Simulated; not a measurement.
A set of 12 reactions (group exchange), with CCSD(T)/CBS values in kJ/mol:

```json
{"reaction": "`BC([SiH3])B[SiH3]` + `[CH3][InH2]` → `[SiH3]B[CH2][InH2]` + `BC[SiH3]`", "ΔE": "-41.3"}
{"reaction": "`[SiH3][Te]CCl` + `CC=O` → `CC(=O)[Te][SiH3]` + `CCl`", "ΔE": "-42.8"}
{"reaction": "`CO[SiH](C#N)OC` + `CCC=O` → `CO[SiH2]C#N` + `CCC(=O)OC`", "ΔE": "60.7"}
{"reaction": "`O[SiH2]C(O)O` + `C[SiH2]O[SiH3]` → `O[SiH2][SiH2]O[SiH3]` + `CC(O)O`", "ΔE": "22.7"}
{"reaction": "`FC[SiH2][SiH3]` + `CC(O)(O)O` → `C[SiH]([SiH3])CF` + `OC(O)O`", "ΔE": "-25.4"}
{"reaction": "`[SiH3]CC=S` + `B[Se][SiH2]C` → `B[Se][SiH2][SiH3]` + `CCC=S`", "ΔE": "42.5"}
{"reaction": "`N[SiH](S)CCl` + CH₄ → `C[SiH](S)CCl` + NH₃", "ΔE": "61.8"}
{"reaction": "`CCCCCCCCC` + `C=CCC` → `C=CCCCCCCCCCC` + CH₄", "ΔE": "-14.2"}
{"reaction": "`CB(N)C[SiH3]` + `[NH2][AlH2]` → `[NH2][AlH][CH2][SiH3]` + `CBN`", "ΔE": "-4.5"}
{"reaction": "`CCCCCCCO` + `CCC#N` → `CCCCCCCCCC#N` + H₂O", "ΔE": "-35.6"}
{"reaction": "`F[CH](F)[GeH2][SiH3]` + `C/C(Cl)=C/F` → `C/C(Cl)=C(\\F)[SiH3]` + `F[CH](F)[GeH3]`", "ΔE": "23.3"}
{"reaction": "`CO[CH2][AlH][GaH2]` + `[CH3][AlH][Cl]` → `[CH3][Al]([Cl])[GaH2]` + `CO[CH2][AlH2]`", "ΔE": "23.1"}
```

Program: an electronic-structure code. Geometries: PBE0-D4/def2-TZVP. ΔE: electronic, gas phase. CCSD(T)/CBS adds triple-zeta CCSD(T) − MP2 to the extrapolated MP2 energy (def2 sets, frozen cores). This one scheme is used for every species. Double bonds are as drawn, so ΔE can hold a change between cis and trans. Functionals use def2-TZVPP. B3LYP here is the variant with VWN-RPA as its local correlation; programs differ in this. Elements past krypton have def2 core potentials. For Ga, Ge, In, Se, Te outer-core shells are correlated without core-valence functions, which leaves a few kJ/mol of doubt a bond. Scalar relativity is left out up to krypton. Each species was taken in one conformer, which may not be the lowest. Close contacts that the SMILES don't draw, and that count in the energies: Ga···O 2.22 Å in `CO[CH2][AlH][GaH2]`.

Give the mean, mean absolute and largest difference (level minus CCSD(T)/CBS, kJ/mol) for: r2SCAN-D4, B3LYP-D4, ωB97X-V, ωB97M-V, B2PLYP, PBE, B3LYP, SCS-MP2/def2-TZVPP, CCSD/def2-TZVPP, CCSD(T)/def2-TZVPP, HF/def2-QZVPP, MP2/def2-QZVPP, MP2/CBS(def2), CCSD/CBS(def2). (An estimate is asked.)

The program gave:
```csv
level,mean,mean absolute,largest
r2SCAN-D4,-0.5,5.0,-17.0
B3LYP-D4,0.6,4.4,11.7
ωB97X-V,1.3,4.0,14.8
ωB97M-V,2.0,3.7,10.4
B2PLYP,2.4,5.2,19.4
PBE,-1.4,9.4,23.8
B3LYP,3.0,7.9,32.7
SCS-MP2/def2-TZVPP,2.3,2.8,6.6
CCSD/def2-TZVPP,2.3,2.6,8.7
CCSD(T)/def2-TZVPP,0.9,1.8,5.8
HF/def2-QZVPP,7.8,11.2,40.0
MP2/def2-QZVPP,0.4,3.3,9.6
MP2/CBS(def2),0.0,3.6,9.8
CCSD/CBS(def2),1.5,2.2,5.0
```

The largest T1 diagnostic in the set is 0.016, for `[SiH3]CC=S` (customary mark 0.02).

CCSD(T)/CBS is a level of theory with its own doubt, and the functionals carry their triple-zeta basis error, so these figures describe this set and don't rank the functionals.

Wall-clock times of runs on species here (3 to 36 atoms): PBE0-D4/def2-TZVPP single point (47 runs), 0.2 to 19 s each on 2 to 11 threads, plus one NVIDIA H100 GPU for 7 of the runs; r2SCAN-D4/def2-TZVPP single point (47 runs), 0.45 to 21 s each on 2 to 11 threads, plus one NVIDIA H100 GPU for 7 of the runs; B97M-V/def2-TZVPP single point (32 runs), 0.55 to 16 s each on 2 to 11 threads, plus one NVIDIA H100 GPU for 3 of the runs; MP2/def2-QZVPP single point (38 runs), 3.2 to 45 s each on 2 to 11 threads, plus one NVIDIA H100 GPU for 9 of the runs; PBE0-D4/def2-TZVP relaxation (47 runs), 0.8 s to 3.7 min each on 2 to 11 threads, plus one NVIDIA H100 GPU for 11 of the runs; PBE0-D4/def2-TZVP vibrational analysis (30 runs), 0.8 s to 6.1 min each on 2 to 4 threads, plus one NVIDIA H100 GPU for 3 of the runs. They ran on various AMD EPYC, Arm Neoverse and Intel Xeon processors (where recorded). Some hosts and some GPUs were shared, and the program was a development build.
